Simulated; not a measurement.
Isolated molecules relaxed with PBE0-D4/def2-TZVP; ΔE leaves out vibrations. CCSD(T)/CBS adds triple-zeta CCSD(T) − MP2 to the extrapolated MP2 energy (def2 sets, frozen cores). This one scheme is used for every species. DFT in def2-TZVPP. Each species was taken in one conformer, which may not be the lowest.

`OB[SiH3]` + CH₃SH → `CSBO` + SiH₄  (cleavage of the B–Si bond)

(1) Is it downhill or uphill in electronic energy at CCSD(T)/CBS, and by how much? (Best estimate.)

(2) What do these levels give: B97M-V, PBE0-D4, ωB97X-V, BLYP, r2SCAN, LC-ωPBE, CCSD(T)/def2-SVP, MP2/def2-TZVPP, SCS-MP2/def2-TZVPP, SCS-MP2/def2-QZVPP, MP2/CBS(def2), CCSD/CBS(def2)? (Estimate.)

(3) What do rigid-rotor, harmonic-oscillator terms from PBE0-D4/def2-TZVP frequencies (298.15 K, 1 bar) make of the CCSD(T)/CBS value? (An estimate is asked.)

Largest T1 diagnostic among the species: 0.014.

## Answers

(1) The program gave: Downhill: ΔE = -99.5 kJ/mol.

(2) The program gave: B97M-V -102.6, PBE0-D4 -98.5, ωB97X-V -97.7, BLYP -95.4, r2SCAN -103.6, LC-ωPBE -95.6, CCSD(T)/def2-SVP -105.5, MP2/def2-TZVPP -109.0, SCS-MP2/def2-TZVPP -104.4, SCS-MP2/def2-QZVPP -104.1, MP2/CBS(def2) -108.7, CCSD/CBS(def2) -97.3 kJ/mol.

(3) Computed: ΔZPE = 0.0 kJ/mol, ΔH = -99.4 kJ/mol, ΔS = -27 J/(mol·K), ΔG = -91.3 kJ/mol. Modes under 50 cm⁻¹ make the entropy rough.

At CCSD(T), def2-SVP lies −6.0 kJ/mol from the extrapolated value and def2-TZVPP −0.3 kJ/mol. Leaving LDA and LC-ωPBE aside and taking each functional with its dispersion term where it has one, the values, not all of them listed here, spread over 6.7 kJ/mol, from r2SCAN-D4 to PBE-D4. LDA lies −7.1 kJ/mol from PBE without D4. From BLYP to BHLYP (50 % exact exchange), in def2-TZVPP and without D4, ΔE moves by −4.3 kJ/mol.

Wall-clock times of runs on species here (5 to 9 atoms): CCSD(T)/def2-SVP single point (4 runs), 0.15 to 2.2 s each; PBE0-D4/def2-TZVPP single point (4 runs), 0.35 to 2.4 s each; r2SCAN-D4/def2-TZVPP single point (4 runs), 0.65 to 4.3 s each; PBE0-D4/def2-TZVP relaxation (4 runs), 2 to 72 s each; CCSD(T)/def2-QZVPP single point (2 runs), 12 to 14 s each; PBE0-D4/def2-TZVP vibrational analysis (4 runs), 7.5 s to 1.7 min each. They ran on 2 to 4 threads of various Arm Neoverse and Intel Xeon processors (where recorded). Some hosts were shared, and the program was a development build.
